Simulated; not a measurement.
All-electron atom: the protactinium ion Pa2+ in [Rn] 5f2 6d1. Method: Dirac Kohn-Sham, PBEsol, spin-unpolarised, spherical densities, finite nucleus; open shells are shared between the two j in proportion to 2j + 1; Fermi nuclear charge, rms radius 5.6995 fm; computed with a radial shooting solver on a logarithmic mesh with Libxc functionals.

X-ray form factor f0, the Fourier transform of the density (f0(0) = 89):

sin(theta)/lambda (1/angstrom),f0 (electrons)
0.05,87.882
0.1,84.876
0.15,80.754
0.2,76.255
0.25,71.854
0.3,67.778
0.4,60.731
0.5,54.836
0.6,49.724
0.8,41.324
1,34.930
1.25,28.771
1.5,23.910
2,17.443

Timing: the calculation behind this took 0.16 s of wall time on one thread (processor not recorded).
